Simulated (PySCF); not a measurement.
C4H4ClF, SMILES C=C=C(F)CCl. Heavy atoms are numbered as in [CH2:1]=[C:2]=[C:3]([F:4])[CH2:5][Cl:6]. Hydrogens are named by the atom that carries them.

The structure is a stationary point at B3LYP-D3(BJ)/def2-SVP. This is a generated structure with no PubChem entry under its InChIKey; it may be hypothetical. The values are those of a single conformer.

Calculation: CAM-B3LYP/def2-TZVP run with PySCF.

ESP charges are fitted to the potential on shells at 1.4 to 2.0 van der Waals radii. Atomic charges (e), one atom of each kind:

```csv
atom,meta-Löwdin,Mulliken,Löwdin,ESP fit,IAO
C1 (CH2),-0.24,-0.26,-0.17,-0.45,-0.30
C2,-0.03,-0.04,-0.07,0.01,-0.03
C3,0.25,0.17,-0.34,0.26,0.26
F4,-0.27,-0.19,0.19,-0.17,-0.28
C5 (CH2),-0.16,-0.15,-0.43,-0.41,-0.24
Cl6,-0.13,-0.14,0.25,-0.10,-0.11
H on C1,0.14,0.15,0.14,0.21,0.17
H on C5,0.14,0.15,0.14,0.22,0.18
```

Computed Mayer and Wiberg (Löwdin basis) orders of the bonds:
| bond | Mayer | Wiberg |
|---|---|---|
| C1–C2 | 1.96 | 2.18 |
| C2–C3 | 1.84 | 1.92 |
| C3–F4 | 1.10 | 1.69 |
| C3–C5 | 0.98 | 1.25 |
| C5–Cl6 | 1.07 | 1.56 |
